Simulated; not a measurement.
Reaction R1 → P1 + P2, each structure at its B3LYP-D3(BJ)/def2-SVP stationary point, reached from a drawn start (curvature not checked).
P1: H atom, charge 0, multiplicity 2.
R1: C5H14O2Si (SMILES CCO[SiH](C)OCC), charge 0, multiplicity 1.
P2: C5H13O2Si (SMILES CCO[Si](C)OCC), charge 0, multiplicity 2.

Quantity: the reaction energy.

P less R. No zero-point or thermal terms; singlets are restricted closed shells; open shells are unrestricted. One arrangement of each flexible species, with no search for the lowest.

Frozen-core correlation throughout. CBS(a, b) extrapolates the correlation energy as X⁻³ and adds the Hartree–Fock energy of set b.

Codes used: unnamed code (Gaussian basis) for Hartree–Fock, density functionals and correlated methods. All values are computed, each at the level named.

Costs are ratios of core time to PBE/def2-TZVPP (roughly 70 s), for whole runs (searches for the state included, and forces where a run took them) on one shared machine, so rough; each difference counts from 100.61 kcal/mol (MP2/CBS(cc-pV(T+d)Z, cc-pV(Q+d)Z) + ΔCCSD(T)/cc-pV(D+d)Z, a level with limits of its own).

```csv
level,basis functions,cost
SVWN5/def2-TZVPP,455,×0.6
BLYP/def2-TZVPP,455,×0.9
MP2/cc-pV(T+d)Z,445,×1
PBE/def2-TZVPP,455,×1
r2SCAN/def2-TZVPP,455,×2
PBE0/def2-TZVPP,455,×2
B3LYP/def2-TZVPP,455,×2
wB97X-V/def2-TZVPP,455,×3
wB97M-V/def2-TZVPP,455,×3
MP2/cc-pV(Q+d)Z,869,×4
"MP2/CBS(cc-pV(T+d)Z, cc-pV(Q+d)Z)",-,×5
CCSD(T)/cc-pV(D+d)Z,191,×30
```

Task: Which is the cheapest listed level whose difference stays within 1.00 kcal/mol?

Result: SVWN5/def2-TZVPP (0.21 kcal/mol, cost ×0.6).

Each difference (kcal/mol): SVWN5/def2-TZVPP 0.21; BLYP/def2-TZVPP -7.36; MP2/cc-pV(T+d)Z -4.08; PBE/def2-TZVPP -9.22; r2SCAN/def2-TZVPP -6.54; PBE0/def2-TZVPP -6.66; B3LYP/def2-TZVPP -3.93; wB97X-V/def2-TZVPP -1.25; wB97M-V/def2-TZVPP -0.25; MP2/cc-pV(Q+d)Z -3.17; MP2/CBS(cc-pV(T+d)Z, cc-pV(Q+d)Z) -2.46; CCSD(T)/cc-pV(D+d)Z -4.21.

The program is an electronic-structure code.
